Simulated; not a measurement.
# Counterpoise correction, worked out

The pair of Cu⁺ (SMILES [Cu+], atom 1) and CH$_{2}$F$_{2}$ (SMILES FCF, atoms 2–6), both closed shells, in one local arrangement (a lower one may exist), relaxed at PBE0-D4/def2-TZVP:

Cu1  (0.916, 1.459, -1.435)
F2  (0.965, -0.471, -0.324)
C3  (-0.229, -0.364, 0.358)
F4  (-0.724, 0.855, -0.051)
H5  (-0.901, -1.152, 0.026)
H6  (-0.028, -0.328, 1.427)
(Å)

Program: an electronic-structure code. Basis: def2-TZVPPD. Cores are frozen in the correlated methods. The 3s and 3p shells of Cu and Zn are frozen; filled d shells are correlated.

CCSD(T) total energies in eV:

| system | geometry | basis functions | energy |
| --- | --- | --- | --- |
| pair | pair | all | -51098.88774 |
| Cu⁺ | as in the pair | all (partner as ghosts) | -44602.01323 |
| CH$_{2}$F$_{2}$ | as in the pair | all (partner as ghosts) | -6495.77210 |
| Cu⁺ | as in the pair | its own | -44601.95759 |
| CH$_{2}$F$_{2}$ | as in the pair | its own | -6495.75274 |
| Cu⁺ | free (PBE0-D4 minimum) | its own | -44601.95759 |
| CH$_{2}$F$_{2}$ | free (PBE0-D4 minimum) | its own | -6495.79740 |

(1) Work out the interaction energy with and without the counterpoise correction, the superposition error, and the binding energy from the relaxed fragments.

T1 diagnostic: at most 0.015.

Results:

(1) Without correction: -51098.88774 − (-44601.95759) − (-6495.75274) = -1.17741 eV.
With correction (each fragment in the whole basis): -51098.88774 − (-44602.01323) − (-6495.77210) = -1.10241 eV = -25.42 kcal/mol.
The superposition error is the difference, 0.07500 eV, 6 % of the uncorrected value: each fragment borrows its partner's functions.
Deformation from the free shapes: 0.00000 eV for Cu⁺ and 0.04466 eV for CH$_{2}$F$_{2}$.
Binding energy from relaxed fragments: -1.10241 + 0.00000 + 0.04466 = -1.05775 eV = -24.39 kcal/mol (electronic, without zero-point energy; negative means bound). For comparison, the corrected interaction energy by CCSD(T) at an estimated basis limit (MP2 extrapolated from triple and quadruple zeta, plus CCSD(T) − MP2 in triple zeta) is -1.209 eV; triple zeta with the correction binds less.

For scale, one of the runs: CCSD(T)/def2-TZVPPD, 218 basis functions, launched by `dft run in.yaml --threads 4 --pin off --events-out ev --progress --plain --max-ram 9574MiB`. Hardware: 4 CPU threads of an Intel Xeon Platinum 8259CL, shared host. Wall time 85 s; peak host memory 3.4 GiB.
